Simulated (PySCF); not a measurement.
## Spin states and ions at one geometry of Tl(CCH)3

PySCF 2.14.0, RKS r2SCAN, Tl def2-SVP with ECP60, C def2-SVP, H def2-SVP; non-relativistic Hamiltonian with scalar-relativistic core potentials where named; density fitting; no spin-orbit coupling; singlets restricted, open shells unrestricted. The geometry is relaxed for charge 0, singlet, vacuum:

```xyz
10

Tl    0.7465    0.0000    0.0000
C    -0.3139    0.0000    1.8401
C    -0.9199    0.0000    2.9012
H    -1.4498    0.0000    3.8382
C    -0.3139    0.0000   -1.8401
C    -0.9199    0.0000   -2.9012
H    -1.4498    0.0000   -3.8382
C     2.8698    0.0000    0.0000
C     4.0918    0.0000    0.0000
H     5.1682    0.0000    0.0000
```

Energies count from the relaxed state; an electron taken off or put on is at rest in vacuum. Charges and spins are Mulliken's.

Order these states by energy, lowest first.
A. charge 0, triplet, vacuum
B. charge +1, doublet, vacuum
C. charge 0, singlet, vacuum
D. charge -1, doublet, vacuum

D (-0.72 eV), C (0.00 eV), A (4.19 eV), B (9.44 eV).

How do charge and spin on the first atom follow?


| state | spin squared | charge on Tl1 (e) | spin on Tl1 (e) | dipole about the centre of mass (D) |
| --- | --- | --- | --- | --- |
| charge 0, singlet, vacuum | 0.00 | 0.42 | 0.00 | 0.02 |
| charge 0, triplet, vacuum | 2.01 | 0.09 | 0.69 | 0.75 |
| charge +1, doublet, vacuum | 0.75 | 0.59 | -0.03 | 0.05 |
| charge -1, doublet, vacuum | 0.76 | -0.15 | 0.82 | 0.01 |

With an electron taken off (doublet) the charges change, summed by element, by Tl +0.17 e, C +0.62 e, H +0.21 e. The vertical ionisation energy is 9.44 eV, against −ε(HOMO) = 7.12 eV of the relaxed state. The level lies 2.3 eV too high, as is usual for semilocal functionals and global hybrids, which keep a self-interaction error.

With an electron put on (doublet) the charges change, summed by element, by Tl -0.57 e, C -0.23 e, H -0.20 e. The vertical electron affinity is 0.72 eV, against −ε(LUMO) = 2.70 eV of the relaxed state. The basis has no diffuse functions, which an added electron needs. The added electron's level lies above zero.

Open shells may have lower solutions than those found. Hard to converge, so the more doubtful: charge 0, triplet, vacuum; charge +1, doublet, vacuum.

No frequency check is given that shows the relaxed geometry to be a minimum.

Time and hardware: 5 timed runs behind this (inputs of 10 atoms) took 11 s to 2.4 min of wall time each (median 2.1 min), on 2 threads of Arm Neoverse V1. The hosts were shared with other jobs.
